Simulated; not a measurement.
All-electron atom: the berkelium ion Bk3+ in [Rn] 5f7.25 6d0.75 (fractional occupations, a model configuration). All-electron calculation, scalar-relativistic Kohn-Sham, r2SCAN, spin-unpolarised, spherical densities, finite nucleus; meta-GGA in the generalised Kohn-Sham scheme; Fermi nuclear charge, rms radius 5.82 fm (estimated from 0.836 A^(1/3) + 0.57 fm). Program: a radial shooting solver on a logarithmic mesh with Libxc functionals.

Normalised radial functions P(r) = r R(r), r in bohr:

```
   r/bohr * 5p (the largest magnitude, 1.47, reaches the edge; | marks zero)
 0.001105                             *
 0.001498                             *
  0.00203                             *
 0.002752                             |*
 0.003729                             |*
 0.005054                             | *
  0.00685                             | *
 0.009284                             |  *
  0.01258                             |    *
  0.01705                             |      *
  0.02311                             |       *
  0.03132                             |       *
  0.04245                             |    *
  0.05753                            *|
  0.07859                     *       |
   0.1065                  *          |
   0.1444                         *   |
   0.1956                             |         *
   0.2651                             |               *
   0.3593                             |  *
    0.487          *                  |
     0.66  *                          |
   0.8945           *                 |
    1.212                      *      |
    1.643                            *|
    2.227                             *
    3.018                             *
     4.09                             *
    5.543                             *
    7.512                             *
```

5p: eigenvalue -290.83 eV, 3 radial nodes at r = 0.0556, 0.159, 0.373 bohr, <r> = 0.680 bohr, 90 % of the charge inside 0.964 bohr.

Time and hardware: the calculation behind this needed 0.18 s on one thread (processor not recorded).
